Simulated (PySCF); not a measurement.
Run record: geometry optimisation, `Fc1cncn1[SiH3]`.

Computed with PBE0-D3(BJ)/def2-SVP geometry optimisation, gas phase (PySCF 2.14.0). Start geometry: GFN2-xTB. The command runs a driver script over a list of jobs; the input below is this job's line of settings and its coordinates in Å.

Command:
```bash
OMP_NUM_THREADS=1 python probes_run.py task.json out
```

Input:
```
{"job": {"xc": "PBE0", "basis": "def2-SVP", "d3": "d3bj", "grid": 1, "shake": 0.01, "kind": "geom"}, "charge": 0, "multiplicity": 1}
F     -0.414920     2.099340     0.250780
C     -0.814860     0.849710     0.066260
C     -2.055250     0.284710    -0.067030
N     -1.825760    -1.056460    -0.223130
C     -0.583390    -1.269950    -0.197790
N      0.142200    -0.114330    -0.012970
Si     1.895150     0.130320     0.099810
H     -2.991630     0.738860    -0.049680
H     -0.114450    -2.215420    -0.268700
H      2.417230    -1.219390    -0.035770
H      2.130550     0.718700     1.419440
H      2.254820     1.025650    -0.990220
```

Output:
```
step   0  E = -615.35264270  max force = 0.062420
step   1  E = -615.35989814  max force = 0.009913
step   2  E = -615.36011310  max force = 0.003246
step   3  E = -615.36012360  max force = 0.001472
step   4  E = -615.36012729  max force = 0.000972
step   5  E = -615.36013137  max force = 0.000397
optimisation converged
```

Energies in Eh; «max force» is the largest Cartesian gradient component in Eh/bohr.

Give the first gradient maximum in eV/Å.

With 1 Eh/bohr = 51.422 eV/Å, 3.210 eV/Å.

How much energy does the optimisation release, in kcal/mol?

E(step 0) − E(last step) = 0.007489 Eh, which is 4.7 kcal/mol.

Summary of the converged run: final energy -615.36013 Eh after 5 steps; dipole 3.16 D.

Give the final coordinates.

0.057 Å rms from the input after alignment:
```
atom  x, y, z in Å
F1    -0.2409    1.8632    0.1020
C2    -0.6123    0.6063   -0.0539
C3    -1.8402    0.0233   -0.1789
N4    -1.6636   -1.3313   -0.3199
C5    -0.3791   -1.5395   -0.2800
N6     0.3460   -0.3735   -0.1150
Si7    2.1148   -0.1740    0.0008
H8    -2.8183    0.4998   -0.1743
H9     0.1146   -2.5084   -0.3636
H10    2.6544   -1.5519   -0.1398
H11    2.4629    0.4114    1.3227
H12    2.5861    0.7087   -1.0992
```

How long does this job take on an Arm Neoverse N1 with one thread, on a shared host? And the peak memory of the process?

About 63 s, with 0.49 GiB resident at the peak, the Python interpreter and its libraries included.
Labels such as C1 count atoms from 1, the log's own numbers from 0.
